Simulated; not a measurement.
Problem. Isoelectronic series with 12 electrons, each ion in its NIST ground configuration. Method: scalar-relativistic Kohn-Sham, r2SCAN, spin-polarised, spherical densities, finite nucleus; meta-GGA in the generalised Kohn-Sham scheme; Fermi nuclear charge, rms radius of each element as measured or else 0.836 A^(1/3) + 0.57 fm; computed with a radial shooting solver on a logarithmic mesh with Libxc functionals. Total energies (hartree) and orbital eigenvalues (eV):

ion    configuration  E (hartree)         3s         2p         2s
Mg          [Ne] 3s2   -200.37071    -4.8183   -48.1298   -83.0152
Cl5+        [Ne] 3s2   -454.33777   -89.6662  -279.3616  -342.2416
Ti10+       [Ne] 3s2   -815.96217  -254.1622  -685.5195  -779.0134
Ge20+       [Ne] 3s2  -1867.54098  -818.0897  -2017.460  -2186.917
Rb25+       [Ne] 3s2  -2561.52522  -1219.797  -2945.789  -3166.022
Mo30+       [Ne] 3s2  -3371.16490  -1703.781  -4051.720  -4336.195
Ag35+       [Ne] 3s2  -4299.80310  -2272.491  -5337.847  -5704.926
Te40+       [Ne] 3s2  -5351.41270  -2928.907  -6807.201  -7281.310
La45+       [Ne] 3s2   -6530.7125  -3676.627  -8463.243  -9076.340
Sm50+       [Ne] 3s2   -7843.2318  -4519.944  -10309.88  -11103.18
Ho55+       [Ne] 3s2   -9295.5696  -5464.019  -12351.49  -13377.79
Hf60+       [Ne] 3s2  -10895.4595  -6515.008  -14592.92  -15919.28
Ir65+       [Ne] 3s2  -12652.2180  -7680.364  -17039.51  -18751.09
Pb70+       [Ne] 3s2  -14576.8095  -8969.028  -19697.15  -21901.52
Fr75+       [Ne] 3s2  -16682.3198  -10391.82  -22572.26  -25405.21
U80+        [Ne] 3s2  -18985.0425  -11962.22  -25671.87  -29305.92
Bk85+       [Ne] 3s2  -21506.0906  -13697.58  -29003.52  -33660.91
No90+       [Ne] 3s2  -24268.8016  -15618.13  -32575.60  -38537.55
Bh95+       [Ne] 3s2  -27305.2403  -17751.01  -36397.05  -44027.99

Estimate the row of Co15+ ([Ne] 3s2).

Solution. E (hartree) -1286.44010; 3s -496.7006; 2p -1264.586; 2s -1392.824.

Run times: 20 timed runs behind this took 0.08 to 0.11 s of wall time each (median 0.09 s), on one thread (processor not recorded).
